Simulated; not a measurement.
Program: an electronic-structure code.

Input:

```yaml
crystal:
  periodic: [false, false, false]
  atoms:
    - { symbol: O, position_ang: [-0.708004, 0.742188, 0.345468] }
    - { symbol: B, position_ang: [0.640681, -0.485179, -0.023321] }
    - { symbol: F, position_ang: [1.376702, -0.431809, 1.091509] }
    - { symbol: F, position_ang: [-0.133781, -1.5777, -0.208666] }
    - { symbol: F, position_ang: [1.137159, 0.106141, -1.132658] }
    - { symbol: H, position_ang: [-1.537047, 0.235534, 0.301589] }
    - { symbol: H, position_ang: [-0.71441, 1.342724, -0.419719] }
basis:
  gaussian: { orbitals: "6-31G*" }
hamiltonian:
  xc: b3lyp
  dispersion: d4
md:
  timestep: 0.25
  n_steps: 25
  ensemble: nvt_langevin
  initial_velocities: maxwell_boltzmann
  seed: 667580
scf:
  lower_state_search: "off"
```

Run as:

```bash
$ dft run input.yaml --threads 2 --pin off --max-ram 3072MiB --backend cpu --events-out ev --progress --plain --runs-dir out
```

**Question.** What does the program answer?

**Answer.** The program refused the input.

```
Error: invalid value for `md.temperature`: is required — the nvt_* ensembles, npt_langevin and the maxwell_boltzmann velocity draw need a target temperature in K
```

Timing: the B3LYP-D4/6-31G* dynamics run behind this (7 atoms in its input) lasted 0.03 s of wall time on 2 threads of Arm Neoverse N1. The host was shared with other jobs. The program was a development build.
